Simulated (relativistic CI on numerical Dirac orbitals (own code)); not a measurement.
Electric-dipole transitions in Cn76+

Computed by Dirac-Coulomb-Breit CI, orbitals from a KLI potential per configuration, model QED (radiative potential, 1s self-energy scaled to tabulated hydrogen-like ionisation energies up to Z = 110 and extrapolated), unscaled Slater integrals (own radial code, finite nucleus).

CI space (outside the closed core [Ar] 3d10): 4s2 4p6, 4s2 4p5 4d, 4s2 4p5 4f, 4s 4p6 4d, 4s 4p6 4f, 4s2 4p5 5s, 4p6 4d2, 4p5 4d3, 4p5 4d2 4f, 4p5 4d2 5s, 4p6 4f2, 4p5 4d 4f2, 4p5 4f3, 4p5 4f2 5s. Double excitations out of closed p, d and f shells are left out; levels of such configurations are missing from the list, as are those of other unlisted configurations, and high levels can miss mixing partners.

```
λ vac (nm)                 Lower                  Upper   A (s⁻¹)        gf  Branching (%)
   0.63950      4s2 4p6 1S_0 [1]  4s2 4p5 5s 1P°_1 [31]  5.53e+13  1.02e+00           99.9
   0.98048      4s2 4p6 1S_0 [1]  4s2 4p5 4d 3D°_1 [19]  4.85e+13  2.10e+00          100.0
    1.0471  4s2 4p5 4d 1D°_2 [7]    4s 4p6 4d 1D_2 [25]  2.13e+13  1.75e+00           40.0
    1.0539  4s2 4p5 4d 3F°_3 [4]    4s 4p6 4d 3D_2 [23]  3.70e+13  3.08e+00           68.4
    1.0542  4s2 4p5 4f 1F_3 [15]   4s 4p6 4f 1F°_3 [35]  1.95e+13  2.28e+00           36.3
    1.0553  4s2 4p5 4f 3G_4 [11]   4s 4p6 4f 3F°_3 [33]  3.48e+13  4.06e+00           62.6
    1.0554  4s2 4p5 4f 3G_5 [14]   4s 4p6 4f 3F°_4 [34]  3.36e+13  5.05e+00           61.6
    1.0554  4s2 4p5 4d 3D°_3 [8]    4s 4p6 4d 1D_2 [25]  1.65e+13  1.38e+00           31.0
    1.0562  4s2 4p5 4d 3F°_4 [6]    4s 4p6 4d 3D_3 [24]  3.32e+13  3.88e+00           63.1
    1.0565  4s2 4p5 4d 3D°_2 [5]    4s 4p6 4d 3D_2 [23]  1.37e+13  1.15e+00           25.4
    1.0583  4s2 4p5 4d 3P°_1 [3]    4s 4p6 4d 3D_1 [22]  2.31e+13  1.16e+00           41.7
    1.0602  4s2 4p5 4f 1D_2 [17]   4s 4p6 4f 1F°_3 [35]  1.80e+13  2.12e+00           33.3
    1.0627  4s2 4p5 4d 3D°_2 [5]    4s 4p6 4d 3D_1 [22]  2.21e+13  1.12e+00           39.8
    1.0666  4s2 4p5 4f 3F_4 [16]   4s 4p6 4f 3F°_4 [34]  1.49e+13  2.28e+00           27.3
    1.0689  4s2 4p5 4d 3D°_3 [8]    4s 4p6 4d 3D_3 [24]  1.45e+13  1.74e+00           27.7
    2.3854  4s2 4p5 4d 3D°_2 [5]   4s2 4p5 4f 3F_3 [13]  1.76e+12  1.05e+00           77.2
    2.4013  4s2 4p5 4d 3F°_3 [4]   4s2 4p5 4f 3G_4 [11]  2.13e+12  1.66e+00           97.6
    2.4333      4s2 4p6 1S_0 [1]   4s2 4p5 4d 1P°_1 [9]  5.96e+12  1.59e+00          100.0
    2.4551     4p6 4d2 1G_4 [42]    4p5 4d3 1G°_4 [104]  5.96e+12  4.84e+00            n/a
    3.0490  4s2 4p5 4d 3F°_4 [6]   4s2 4p5 4f 3G_5 [14]  1.13e+12  1.74e+00          100.0
```

Terms are leading LS components. Brackets give the number of a level in order of energy, since labels repeat. The list gives strong lines, with weight on those to low levels, without lines whose two gauges differ by over a factor of 2.5, among the lowest 200 of 1737 levels, so that lines to higher ones, which can be the strongest, are missing. Levels whose partners in the same complex of configurations lie outside the list can be far off, and so can their lines. Rates are taken at the computed energies, electric ones in the length gauge.

At this charge energies of transitions that change n are usually good to better than 1 %, and those within a shell (Δn = 0) to a few per cent.

LS names give the leading component of a level, which can be under half, so a name can repeat, a term be missing and a line seem to break the LS rules.

Time and hardware: the run behind this took 2.6 s (wall time) on one thread of AMD EPYC 7R43 (Zen 3). The host was shared with other jobs.
